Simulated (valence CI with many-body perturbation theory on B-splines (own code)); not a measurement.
Forbidden lines of Cm XC

Method: valence CI with perturbative core correlation (CI+MBPT): five valence electrons over a frozen Dirac-Fock core [He], a basis of 9 s, 9 p, 8 d, 6 f, 3 g, 1 h functions for each j, with the one-electron correlation potential Σ1, the two-electron term Σ2, the three-electron term Σ3, Breit, model QED; selected CI, second order for the rest (own B-spline code, finite nucleus).

No measured spectrum was set against this ion. As an estimate, large intervals hold to a few tenths of a per cent, small ones and those within an open d or f shell to about a per cent. Among the levels kept, up to 1400 cm⁻¹ of a level comes from second order outside the variational space, and about a tenth of that is noise between levels of different J, which matters for small intervals.

Lines 1 to 50 of 75 in falling wavelength, among levels below 22120 eV, chosen from the decays that carry over 1 % of a level's rate. Wavelengths and rates use the calculated energies. Electric multipoles are in the length gauge, E1 and E2 with the static RPA response of the core. S is in atomic units (e²a₀⁴ for E2 and M2, e²a₀⁶ for E3), for M1 in squared Bohr magnetons. Weak lines are less certain than strong ones. Lines between different terms over intervals too small for the method are left out, as are lines whose strength nearly cancels. The highest levels of a list are the least certain.

Levels are named by their leading jj configuration (3d3/2^4 stands for four electrons in 3d with j = 3/2), which in mixed levels can hold well under half, so a name can repeat and another be missing. Letters in brackets count levels of one name in rising energy.

```tsv
λ vac (Å)	Upper	Lower	Type	A (s⁻¹)	S (a.u.)
2.539	(2s^2 2p1/2 2p3/2^2) J=3/2	(2s^2 2p1/2^2 2p3/2) J=3/2	M1	9.89e+11	2.40e+00
2.533	(2s^2 2p1/2 2p3/2 3d5/2) J=7/2 [a]	(2s^2 2p1/2^2 3d5/2) J=5/2	M1	4.38e+11	2.11e+00
2.529	(2s^2 2p1/2 2p3/2 3p3/2) J=5/2 [a]	(2s^2 2p1/2^2 3p3/2) J=3/2	M1	6.28e+11	2.26e+00
2.529	(2s^2 2p1/2 2p3/2^2) J=5/2	(2s^2 2p1/2^2 2p3/2) J=3/2	M1	1.63e+11	5.87e-01
2.529	(2s^2 2p1/2 2p3/2^2) J=5/2	(2s^2 2p1/2^2 2p3/2) J=3/2	E2	1.97e+10	1.09e-05
2.528	(2s^2 2p3/2^3) J=3/2	(2s^2 2p1/2 2p3/2^2) J=1/2	M1	2.48e+11	5.95e-01
2.527	(2s^2 2p1/2 2p3/2 3p3/2) J=1/2 [a]	(2s^2 2p1/2^2 3p3/2) J=3/2	M1	4.81e+11	5.76e-01
2.524	(2s^2 2p1/2 2p3/2 3p1/2) J=1/2	(2s^2 2p1/2^2 3p1/2) J=1/2	M1	6.70e+11	7.99e-01
2.521	(2s^2 2p1/2 2p3/2 3p1/2) J=3/2 [a]	(2s^2 2p1/2^2 3p1/2) J=1/2	M1	4.75e+11	1.13e+00
2.505	(2s^2 2p1/2 2p3/2 3p3/2) J=3/2 [b]	(2s^2 2p1/2^2 3p3/2) J=3/2	M1	3.79e+11	8.83e-01
2.486	(2s^2 2p1/2 2p3/2^2) J=1/2	(2s^2 2p1/2^2 2p3/2) J=3/2	M1	5.15e+11	5.87e-01
2.486	(2s^2 2p1/2 2p3/2^2) J=1/2	(2s^2 2p1/2^2 2p3/2) J=3/2	E2	1.53e+10	2.60e-06
2.486	(2s^2 2p3/2^3) J=3/2	(2s^2 2p1/2 2p3/2^2) J=5/2	M1	2.61e+11	5.94e-01
2.486	(2s^2 2p3/2^3) J=3/2	(2s^2 2p1/2 2p3/2^2) J=5/2	E2	3.23e+10	1.10e-05
2.478	(2s^2 2p1/2 2p3/2 3p1/2) J=3/2 [b]	(2s^2 2p1/2^2 3p1/2) J=1/2	M1	1.98e+11	4.47e-01
2.476	(2s^2 2p3/2^3) J=3/2	(2s^2 2p1/2 2p3/2^2) J=3/2	M1	1.03e+12	2.32e+00
0.8438	(2s^2 2p1/2 2p3/2 3p1/2) J=1/2	(2s^2 2p1/2 2p3/2^2) J=1/2	M1	3.07e+11	1.37e-02
0.8435	(2s^2 2p1/2 2p3/2 3p1/2) J=3/2 [a]	(2s^2 2p1/2 2p3/2^2) J=1/2	E2	1.16e+12	1.77e-06
0.8435	(2s^2 2p1/2 2p3/2 3p1/2) J=3/2 [a]	(2s^2 2p1/2 2p3/2^2) J=1/2	M1	1.66e+11	1.48e-02
0.8429	(2s^2 2p1/2 2p3/2 3p1/2) J=5/2	(2s^2 2p1/2 2p3/2^2) J=1/2	E2	2.51e+12	5.73e-06
0.8396	(2s^2 2p1/2^2 3p1/2) J=1/2	(2s^2 2p1/2^2 2p3/2) J=3/2	E2	1.29e+13	9.59e-06
0.8396	(2s^2 2p1/2^2 3p1/2) J=1/2	(2s^2 2p1/2^2 2p3/2) J=3/2	M1	9.28e+11	4.07e-02
0.8389	(2s^2 2p1/2 2p3/2 3p1/2) J=1/2	(2s^2 2p1/2 2p3/2^2) J=5/2	E2	2.62e+12	1.94e-06
0.8387	(2s^2 2p1/2 2p3/2 3p1/2) J=3/2 [a]	(2s^2 2p1/2 2p3/2^2) J=5/2	M1	5.84e+11	5.11e-02
0.8387	(2s^2 2p1/2 2p3/2 3p1/2) J=3/2 [a]	(2s^2 2p1/2 2p3/2^2) J=5/2	E2	1.98e+11	2.94e-07
0.8386	(2s^2 2p1/2 2p3/2 3p1/2) J=3/2 [b]	(2s^2 2p1/2 2p3/2^2) J=1/2	E2	1.35e+12	1.99e-06
0.8381	(2s^2 2p1/2 2p3/2 3p1/2) J=5/2	(2s^2 2p1/2 2p3/2^2) J=5/2	E2	7.27e+12	1.61e-05
0.8381	(2s^2 2p1/2 2p3/2 3p1/2) J=5/2	(2s^2 2p1/2 2p3/2^2) J=5/2	M1	4.41e+11	5.78e-02
0.8378	(2s^2 2p1/2 2p3/2 3p1/2) J=1/2	(2s^2 2p1/2 2p3/2^2) J=3/2	E2	3.93e+12	2.90e-06
0.8378	(2s^2 2p1/2 2p3/2 3p1/2) J=1/2	(2s^2 2p1/2 2p3/2^2) J=3/2	M1	7.89e+11	3.44e-02
0.8376	(2s^2 2p1/2 2p3/2 3p1/2) J=3/2 [a]	(2s^2 2p1/2 2p3/2^2) J=3/2	E2	7.53e+12	1.11e-05
0.8370	(2s^2 2p1/2 2p3/2 3p1/2) J=5/2	(2s^2 2p1/2 2p3/2^2) J=3/2	E2	1.82e+12	4.00e-06
0.8338	(2s^2 2p1/2 2p3/2 3p1/2) J=3/2 [b]	(2s^2 2p1/2 2p3/2^2) J=5/2	E2	7.10e+12	1.02e-05
0.8327	(2s^2 2p1/2 2p3/2 3p1/2) J=3/2 [b]	(2s^2 2p1/2 2p3/2^2) J=3/2	E2	8.00e+11	1.14e-06
0.8327	(2s^2 2p1/2 2p3/2 3p1/2) J=3/2 [b]	(2s^2 2p1/2 2p3/2^2) J=3/2	M1	4.33e+11	3.71e-02
0.7670	(2s^2 2p1/2 2p3/2 3d5/2) J=7/2 [a]	(2s 2p1/2^2 2p3/2^2) J=5/2	E2	1.25e+12	2.38e-06
0.7659	(2s^2 2p1/2 2p3/2 3p3/2) J=3/2 [b]	(2s^2 2p1/2 2p3/2^2) J=1/2	E2	2.66e+12	2.51e-06
0.7656	(2s^2 2p1/2 2p3/2 3p3/2) J=5/2 [b]	(2s^2 2p1/2 2p3/2^2) J=1/2	E2	2.75e+12	3.87e-06
0.7655	(2s 2p1/2^2 2p3/2 3p3/2) J=7/2	(2s 2p1/2^2 2p3/2^2) J=5/2	E2	3.50e+12	6.57e-06
0.7650	(2s 2p1/2^2 2p3/2 3p3/2) J=1/2 [b]	(2s 2p1/2^2 2p3/2^2) J=3/2	E2	8.42e+12	3.94e-06
0.7642	(2s^2 2p1/2 2p3/2 3p3/2) J=5/2 [a]	(2s^2 2p1/2 2p3/2^2) J=5/2	E2	1.09e+12	1.52e-06
0.7642	(2s^2 2p1/2^2 3p3/2) J=3/2	(2s^2 2p1/2^2 2p3/2) J=3/2	E2	6.89e+12	6.41e-06
0.7640	(2s^2 2p1/2 2p3/2 3p3/2) J=1/2 [a]	(2s^2 2p1/2 2p3/2^2) J=5/2	E2	1.45e+12	6.76e-07
0.7638	(2s^2 2p1/2 2p3/2 3p3/2) J=3/2 [a]	(2s^2 2p1/2 2p3/2^2) J=5/2	E2	3.67e+12	3.41e-06
0.7636	(2s^2 2p1/2 2p3/2 3p3/2) J=7/2	(2s^2 2p1/2 2p3/2^2) J=5/2	E2	4.94e+12	9.17e-06
0.7633	(2s^2 2p1/2 2p3/2 3p3/2) J=5/2 [a]	(2s^2 2p1/2 2p3/2^2) J=3/2	E2	4.36e+12	6.05e-06
0.7631	(2s^2 2p1/2 2p3/2 3p3/2) J=1/2 [a]	(2s^2 2p1/2 2p3/2^2) J=3/2	E2	4.14e+12	1.91e-06
0.7628	(2s^2 2p1/2 2p3/2 3p3/2) J=3/2 [a]	(2s^2 2p1/2 2p3/2^2) J=3/2	E2	1.61e+12	1.49e-06
0.7627	(2s^2 2p1/2 2p3/2 3p3/2) J=7/2	(2s^2 2p1/2 2p3/2^2) J=3/2	E2	5.56e+11	1.02e-06
0.7599	(2s^2 2p1/2 2p3/2 3p3/2) J=1/2 [b]	(2s^2 2p1/2 2p3/2^2) J=5/2	E2	9.08e+12	4.11e-06
```

Cost: the calculation behind this took 2.7 min of wall time on one thread of AMD EPYC 7R43 (Zen 3). The host was shared with other jobs.
